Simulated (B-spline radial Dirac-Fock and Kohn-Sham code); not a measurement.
# K-line shifts caused by a second vacancy in Ac⁶⁺

System: actinium as Ac⁶⁺ in the configuration [Xe] 4f14 5d10 6s2 6p3.

Calculated with a radial finite-basis atomic code, using ΔSCF Dirac-Fock with Breit, self-energy and vacuum polarisation, finite nucleus, configuration average. Each two-hole energy is an average over J within one jj subconfiguration, not an observable level; in light atoms, where LS coupling holds, the j-resolved values are not observed lines, and for a K spectator the Kα1 hypersatellite is nearly forbidden. Correlation and solid-state effects are left out.

Lines without a spectator: Kα2 (K-L2) 87670.3 eV, Kα1 (K-L3) 90882.1 eV, Kβ3 (K-M2) 102090.1 eV, Kβ1 (K-M3) 102830.2 eV. Shifts in eV with one spectator hole (a dash: not computed, or left out as unreliable):

```
spectator hole      Kα2      Kα1      Kβ3      Kβ1
        K (1s)  +1321.5  +1474.2  +1726.7  +1763.4
    L2 (2p1/2)   +183.0   +262.2        –   +460.0
    L3 (2p3/2)   +109.5   +131.2   +297.0        –
    M2 (3p1/2)        –    +44.5    +76.9    +92.3
    M3 (3p3/2)   +18.19        –    +55.6    +58.4
    M4 (3d3/2)    +5.37    +2.60        –        –
    M5 (3d5/2)    -0.94    +4.46        –        –
```

Run: 50 s of CPU time on 1 thread of Neoverse-V2 (shared host), peak memory 0.61 GiB.
